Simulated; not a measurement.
Cf LXIX, configuration [Ar] 3d10 4s2 (the NIST ground configuration).

Method: Dirac Kohn-Sham, exchange-only PBE, spin-unpolarised, spherical densities, finite nucleus; Fermi nuclear charge, rms radius 5.84 fm (estimated from 0.836 A^(1/3) + 0.57 fm); computed with a radial shooting solver on a logarithmic mesh with Libxc functionals.

Energy parts (hartree):
total: -28829.1284
kinetic: 37548.0406
electron-nucleus: -70280.0954
Hartree: 4262.3026
exchange: -359.3762

Orbitals (lengths in bohr, moments of r in powers of bohr; <r^-3> diverges for s and p1/2):
| orbital | occ. | eigenvalue (hartree) | <r^2> | <r> | <r^-3> | <r^4> | small-component weight |
|---|---|---|---|---|---|---|---|
| 1s1/2 | 2 | -5132.503 | 0.0002181 | 0.01240 | - | 1.391e-07 | 1.48e-01 |
| 2s1/2 | 2 | -1114.154 | 0.003162 | 0.05105 | - | 0.00001804 | 3.54e-02 |
| 2p1/2 | 2 | -1084.510 | 0.002140 | 0.04090 | - | 0.00001005 | 3.57e-02 |
| 2p3/2 | 4 | -889.9337 | 0.003284 | 0.05191 | 44860 | 0.00002119 | 2.94e-02 |
| 3s1/2 | 2 | -399.6196 | 0.01983 | 0.1312 | - | 0.0005930 | 1.27e-02 |
| 3p1/2 | 2 | -386.3361 | 0.01759 | 0.1224 | - | 0.0004905 | 1.27e-02 |
| 3p3/2 | 4 | -338.6895 | 0.02301 | 0.1407 | 12070 | 0.0008154 | 1.09e-02 |
| 3d3/2 | 4 | -318.5482 | 0.01695 | 0.1205 | 2170 | 0.0004927 | 1.07e-02 |
| 3d5/2 | 6 | -309.0542 | 0.01835 | 0.1258 | 1609 | 0.0005668 | 1.03e-02 |
| 4s1/2 | 2 | -198.9474 | 0.07567 | 0.2588 | - | 0.007959 | 5.96e-03 |

The highest occupied level is 4s1/2 at -5413.6 eV. For comparison, the ionisation energy in NIST's Atomic Spectra Database is 5430 eV (theoretical). In exact Kohn-Sham theory the highest level is minus the ionisation energy, but local and semilocal functionals leave it too shallow, through self-interaction and a potential that decays too fast; potentials with the right tail come closer. The density falls to 0.001 e/bohr^3 at r = 0.65 bohr.

The calculation behind this took 0.07 s (wall time) on one thread (processor not recorded).
